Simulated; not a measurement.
Reaction (cleavage of the Si–Zn bond): `C=[CH][Zn][SiH3]` + `[CH3][In]([CH3])[OH]` → `[CH3][In]([CH3])[O][SiH3]` + `C=[CH][ZnH]`

Computed with an electronic-structure code on PBE0-D4/def2-TZVP structures; ΔE is electronic, products minus reactants. CCSD(T)/CBS adds triple-zeta CCSD(T) − MP2 to the extrapolated MP2 energy (def2 sets, frozen cores). Functionals use def2-TZVPP. B3LYP here is the variant with VWN-RPA as its local correlation; programs differ in this. HSE06 is defined as in plane-wave codes. Elements past krypton have def2 core potentials. For In outer-core shells are correlated without core-valence functions, which leaves a few kJ/mol of doubt a bond. Scalar relativity is left out up to krypton. Each species was taken in one conformer, which may not be the lowest.

`C=[CH][Zn][SiH3]`:

```xyz
10

C    -1.019   -2.247    0.799
C     0.164   -1.688    0.544
Zn    0.374    0.140   -0.068
Si    0.591    2.381   -0.817
H    -1.117   -3.277    1.143
H    -1.959   -1.713    0.681
H     1.038   -2.323    0.700
H     0.220    3.364    0.242
H     1.989    2.698   -1.229
H    -0.281    2.665   -1.994
```

`[CH3][In]([CH3])[OH]`:

Cartesian coordinates in Å:
```
C -1.679 -0.978 0.501
In 0.229 -0.105 0.039
C 0.935 1.703 -0.855
O 1.802 -1.230 0.575
H -1.589 -2.063 0.559
H -2.422 -0.717 -0.252
H -2.025 -0.605 1.468
H 2.021 1.654 -0.932
H 0.657 2.565 -0.245
H 0.507 1.838 -1.849
H 1.564 -2.061 0.991
```

`[CH3][In]([CH3])[O][SiH3]`:

Z-matrix (Å, degrees):
```
C
In 1 2.131
H 1 1.091 2 110.3
H 1 1.091 2 110.9 3 -120.0
H 1 1.089 2 108.2 3 119.6
C 2 2.135 1 142.3 3 66.7
O 2 2.016 1 107.5 3 -113.7
H 6 1.089 2 112.0 1 -16.0
H 6 1.090 2 108.9 1 -137.6
H 6 1.092 2 108.9 1 104.6
Si 7 1.616 2 139.0 1 177.9
H 11 1.493 7 111.5 2 112.3
H 11 1.498 7 112.2 2 -7.7
H 11 1.492 7 111.2 2 -127.6
```

`C=[CH][ZnH]`:

```xyz
7

C     0.669    0.265   -0.962
C    -0.391    0.361   -0.158
Zn   -0.611   -0.661    1.464
H     1.501   -0.407   -0.760
H     0.767    0.856   -1.872
H    -1.160    1.069   -0.467
H    -0.774   -1.483    2.755
```

CCSD(T)/CBS gives -20.3 kcal/mol.

(1) Another level gave -16.4 kcal/mol. Which?
A. CAM-B3LYP-D4/def2-TZVPP
B. ωB97X-V/def2-TZVPP
C. HSE06/def2-TZVPP
D. B3LYP/def2-TZVPP

Largest T1 diagnostic among the species: 0.015.

Results:

(1) C. HSE06 -16.4, CAM-B3LYP-D4 -22.3, B3LYP -19.3, ωB97X-V -20.6 kcal/mol.

In def2-TZVPP, CCSD(T) changes the Hartree–Fock value by +4.8 kcal/mol (the triples alone add +0.6 kcal/mol) and MP2 changes it by +3.4 kcal/mol. The D4 term adds −1.3 kcal/mol with B3LYP and −0.7 kcal/mol with PBE0; it sums over pairs of atoms, weighted by their polarisabilities, and B3LYP, whose exchange is more repulsive, gets the larger term. From PBE to PBE0 (25 % exact exchange), in def2-TZVPP and without D4, ΔE moves by −2.3 kcal/mol.

CCSD(T)/CBS has its own doubt, a few kJ/mol and more with outer-core shells, so smaller differences from it don't rank the levels.

Wall times of runs on species here (7 to 14 atoms): PBE0-D4/def2-TZVPP single point (4 runs), 2.1 to 4.1 s each on 2 to 4 threads, plus one NVIDIA H100 GPU for one of the runs; CAM-B3LYP-D4/def2-TZVPP single point (4 runs), 2.5 to 4.9 s each on 2 to 4 threads, plus one NVIDIA H100 GPU for one of the runs; B3LYP-D4/def2-TZVPP single point (4 runs), 3.4 to 4.6 s each on 2 to 4 threads, plus one NVIDIA H100 GPU for one of the runs; CCSD(T)/def2-TZVPP single point (2 runs), 12 to 42 s each on 2 to 4 threads, plus one NVIDIA H100 GPU for one of the runs; PBE0-D4/def2-TZVP relaxation (4 runs), 21 to 39 s each on 2 to 4 threads, plus one NVIDIA H100 GPU for one of the runs; PBE0-D4/def2-TZVP vibrational analysis (4 runs), 89 s to 1.9 min each on 2 to 4 threads, plus one NVIDIA H100 GPU for one of the runs. They ran on various AMD EPYC and Arm Neoverse processors (where recorded). Some hosts and some GPUs were shared with other jobs. The program was a development build.
